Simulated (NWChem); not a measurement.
System: CH₆AlClO; SMILES of its parts OC.[AlH2][Cl]

```xyz
10

Al     1.0989    -0.2763     0.1370
H      1.5002     0.0390     1.6576
H      2.1960    -0.2882    -1.0304
Cl    -0.6021    -1.5935    -0.0662
C     -1.0069     1.9059     0.2464
O      0.1823     1.4169    -0.4114
H     -0.7590     2.3791     1.2185
H     -1.6395     1.0149     0.4135
H     -1.5342     2.6193    -0.4158
H      0.7694     2.1472    -0.6862
```
Atoms are numbered in this order, from 1.

Results from NWChem. Pople sets run with spherical d functions. Geometry: optimised at PBE-D3(BJ)/def2-SVP.

For level Hartree-Fock/6-311G**:

```yaml
highest occupied level (eV): -10.78
orbital gap (eV): 12.98
dipole (D): 6.47
```

**Question.** What are these values for level Hartree-Fock/STO-3G?

**Answer.** The highest occupied level (eV) is -8.13 and the orbital gap (eV) comes out as 18.68. The dipole (D) is 6.64.
